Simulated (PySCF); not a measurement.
These 2 structures share the formula C7H3MoNO5 (singlet state). Computed, not measured: PySCF 2.14.0, PBE0-D3(BJ)/def2-SVP geometry optimisation, gas phase, def2 core potentials past Kr. One conformer each; no zero-point energy, no entropy. No frequencies were run at this level. Point groups hold within 0.08 Å.

Question: Rank from lowest to highest electronic energy at this level (kcal/mol).
A. Mo(NCMe)(CO)5 (`CC#[N]->[Mo](<-[C-]#[O+])(<-[C-]#[O+])(<-[C-]#[O+])(<-[C-]#[O+])<-[C-]#[O+]`)
B. Mo(CNMe)(CO)5, `C[N+]#[C-]->[Mo](<-[C-]#[O+])(<-[C-]#[O+])(<-[C-]#[O+])(<-[C-]#[O+])<-[C-]#[O+]`

Answer: A (0.0), B (7.9).

```json
{"SMILES": "CC#[N]->[Mo](<-[C-]#[O+])(<-[C-]#[O+])(<-[C-]#[O+])(<-[C-]#[O+])<-[C-]#[O+]", "E (Eh)": "-766.46048", "E rel (kcal/mol)": "0.0", "dipole (D)": "7.70", "point group": "Cs", "A, B, C (MHz)": "590.9, 432.2, 432.0"}
{"SMILES": "C[N+]#[C-]->[Mo](<-[C-]#[O+])(<-[C-]#[O+])(<-[C-]#[O+])(<-[C-]#[O+])<-[C-]#[O+]", "E (Eh)": "-766.44788", "E rel (kcal/mol)": "7.9", "dipole (D)": "6.04", "point group": "Cs", "A, B, C (MHz)": "590.7, 433.5, 433.5"}
```

Question: How do the relative energies change in single points at PBE0/pcSseg-1 (def2-TZVP on Mo) (no added dispersion term) on the same geometries?

Answer: 
```json
{"SMILES": "CC#[N]->[Mo](<-[C-]#[O+])(<-[C-]#[O+])(<-[C-]#[O+])(<-[C-]#[O+])<-[C-]#[O+]", "PBE0-D3(BJ)/def2-SVP (kcal/mol)": "0.0", "PBE0/pcSseg-1 (def2-TZVP on Mo) (kcal/mol)": "0.0", "shift": "0.0"}
{"SMILES": "C[N+]#[C-]->[Mo](<-[C-]#[O+])(<-[C-]#[O+])(<-[C-]#[O+])(<-[C-]#[O+])<-[C-]#[O+]", "PBE0-D3(BJ)/def2-SVP (kcal/mol)": "7.9", "PBE0/pcSseg-1 (def2-TZVP on Mo) (kcal/mol)": "8.9", "shift": "+1.0"}
```

Each column counts from its own lowest isomer. The order is unchanged; the largest shift is 1.0 kcal/mol.

Wall times with 17 atoms in the input: PBE0/pcSseg-1 Mo:def2-TZVP NMR shielding (2 runs), 56 to 61 s each; PBE0-D3(BJ)/def2-SVP geometry optimisation (2 runs), 2.5 to 2.8 min each. They ran on 2 threads of AMD EPYC 9R45 or Intel Xeon 6975P-C. Each time covers all that its run computed. The hosts were shared, so the times are rough.
